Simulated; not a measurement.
Input (SVWN5/def2-TZVPD):

Input:
```yaml
crystal:
  periodic: [false, false, false]
  atoms:
    - {symbol: In, position_ang: [-0.00000000, -0.00000000, -0.31203525]}
    - {symbol: F, position_ang: [0.00000000, 0.00000000, 1.69885860]}
basis:
  gaussian:
    orbitals: def2-TZVPD
hamiltonian:
  xc: {name: SVWN5}
magnetization: {spin_polarized: true, initial_magnetization: 2}
```

Output:

```
Functional definition: SVWN5
integrals: 0.02 GiB planned
628 factors; their error is unknown
mean field: 0.25 GiB planned
mean field evaluation 1: about -7860.6605 eV, gradient 3.2e1 eV
mean field evaluation 2: about -7732.6155 eV, gradient 1.6e2 eV
mean field evaluation 4: about -7863.6503 eV, gradient 9.2e0 eV
mean field evaluation 8: about -7863.9901 eV, gradient 1.3e0 eV
mean field evaluation 16: about -7863.9978 eV, gradient 6.9e-4 eV
mean field evaluation 32: about -7857.4828 eV, gradient 2.7e1 eV
mean field evaluation 64: about -7860.4245 eV, gradient 2.6e-5 eV
mean field -7863.99775040 eV, -288.9965869182 hartree, gradient 2.8e-5 eV, S^2 2.001530; 7 other end points of the search recorded, 0 dependent functions left out
reference -7863.99778767 eV, -288.9965882879 hartree; 16, 14 occupied and 80, 82 virtual orbitals, 628 factors
Total energy: -7863.99778767 eV, -288.9965882879 hartree
```

This state (charge 0, triplet) is run at the relaxed geometry of the species with charge 0 and multiplicity 1, and is a spin state other than that species' own.
